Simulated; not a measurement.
Single points on ZrMeF3 (CH3F3Zr).

```yaml
crystal:
  periodic: [false, false, false]
  atoms:
    - {symbol: Zr, position_ang: [-0.001400, 0.002179, -1.051738]}
    - {symbol: C, position_ang: [0.001580, -0.002406, 1.147987]}
    - {symbol: H, position_ang: [-1.027126, 0.047877, 1.547457]}
    - {symbol: H, position_ang: [0.560863, 0.862529, 1.547273]}
    - {symbol: H, position_ang: [0.472379, -0.920042, 1.543746]}
    - {symbol: F, position_ang: [1.823752, -0.021261, -1.580659]}
    - {symbol: F, position_ang: [-0.893747, 1.596749, -1.573771]}
    - {symbol: F, position_ang: [-0.936311, -1.565635, -1.580307]}
basis:
  gaussian: {orbitals: def2-TZVP, initial_orbitals: start.molden}
hamiltonian: {xc: {text: "exchange = 0.65*pbe_x + 0.35*exact_x\ncorrelation = pbe_c"}}
scf: {omitted_lower_state_checks: [starts]}
output: {orbitals: {seedname: orbitals}}
```

The file start.molden holds the orbitals of an earlier run on this structure, at another level or in another basis.

```sh
$ dft run in.yaml --threads 4 --pin off --events-out ev --progress --plain --max-ram 3916MiB
```

It prints (some lines left out):

```
Functional definition: unnamed
1277 factors; their error is unknown
mean field evaluation 1: about -10518.4207 eV, gradient 4.3e0 eV
mean field evaluation 2: about -10518.4477 eV, gradient 5.1e-2 eV
mean field evaluation 4: about -10518.5270 eV, gradient 1.1e-4 eV
mean field -10518.52700611 eV, -386.5487377608 hartree, gradient 1.4e-5 eV, S^2 0.000000; 0 other end points of the search recorded, 0 dependent functions left out
reference -10518.52705543 eV, -386.5487395732 hartree; 24, 24 occupied and 158, 158 virtual orbitals, 1277 factors
Total energy: -10518.52705543 eV, -386.5487395732 hartree
Checks for a lower state left out: starts
```

It took 1.7 s on 4 threads of Arm Neoverse V2 on a shared host.

As the first input, with `hamiltonian: {xc: {name: B97M-V}}` (abridged; 6.5 s):

```
Functional definition: B97M-V
mean field -10525.73909325 eV, -386.8137770746 hartree, gradient 2.4e-5 eV, S^2 0.000000
Total energy: -10525.73920673 eV, -386.8137812451 hartree
Checks for a lower state left out: starts
```

Geometry: PBE0-D4/def2-SVP.

In the def2 sets Zr takes a core potential; there is no spin–orbit coupling.
